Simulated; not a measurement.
Md3+, configuration [Hg] 5f12 6p5 7p1 (not the ground configuration). Method: non-relativistic Kohn-Sham, SCAN, spin-polarised, spherical densities, point nucleus; open shells are filled with parallel spins first (spin-orbit coupling, left out, can overturn this in heavy ions); meta-GGA in the generalised Kohn-Sham scheme; relativity is left out, which matters for an element this heavy; computed with a radial shooting solver on a logarithmic mesh with Libxc functionals.

X-ray form factor f0, the Fourier transform of the density (f0(0) = 98):

| sin(theta)/lambda (1/angstrom) | f0 (electrons) |
|---|---|
| 0.05 | 96.915 |
| 0.1 | 94.061 |
| 0.15 | 90.185 |
| 0.2 | 85.794 |
| 0.25 | 81.161 |
| 0.3 | 76.508 |
| 0.4 | 67.867 |
| 0.5 | 60.572 |
| 0.6 | 54.508 |
| 0.8 | 45.134 |
| 1 | 38.450 |
| 1.25 | 32.335 |
| 1.5 | 27.346 |
| 2 | 19.420 |

Timing: the calculation behind this needed 0.28 s (wall time) on one thread (processor not recorded).
